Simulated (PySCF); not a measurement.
Start geometry of `FCC#C[SiH2]F` from a GFN2-xTB structure with every atom displaced at random (by about 0.01 Å) (Å):
```
atom  x, y, z in Å
F1     2.288   -1.811    0.842
C2     1.990   -0.980   -0.245
C3     0.684   -0.335   -0.112
C4    -0.341    0.188    0.038
Si5   -2.029    0.972    0.255
F6    -2.276    1.908   -1.032
H7     2.807   -0.230   -0.292
H8     2.031   -1.609   -1.140
H9    -3.088   -0.012    0.257
H10   -2.014    1.889    1.408
```

Q: What comes out of this run: PBE0-D3(BJ)/def2-SVP geometry optimisation, gas phase (PySCF 2.14.0)?

A: 
```
atom  x, y, z in Å
F1     1.8330   -2.2512    0.9082
C2     1.7933   -1.3500   -0.1188
C3     0.6258   -0.4803   -0.0324
C4    -0.3431    0.2548    0.0274
Si5   -1.7955    1.3564    0.1218
F6    -1.8182    2.2851   -1.2092
H7     2.7112   -0.7366   -0.0958
H8     1.7735   -1.8974   -1.0776
H9    -3.0446    0.5536    0.1485
H10   -1.6852    2.2456    1.3063
```

The energy falls by 28.8 kJ/mol over 15 energy and gradient evaluations, the largest force component goes from 0.1409 to 1.4e-04 Eh/bohr, and the atoms move by 0.055 Å rms after alignment. The bond that changes most is C3≡C4 (both ends alkyne carbon), which lengthens by 0.058 Å. Bonds longer at the end by more than 0.005 Å: 5 of 9; shorter: 3. Among the angles that change most is H9–Si5–H10, from 115.5° to 111.8°. Rotational constants go from 12103, 896.8, 848.1 to 12198, 891.8, 844.3 MHz. The orientation of the end geometry is arbitrary; only internal coordinates are fixed.

The run used 108 basis functions and 103 SCF cycles in all. Hardware: one thread of an AMD EPYC 9R45, no GPU, shared host with 96 logical CPUs at a one-minute load of 53. Cost: 33 s wall, 0.44 GiB resident at most.

No frequency check.
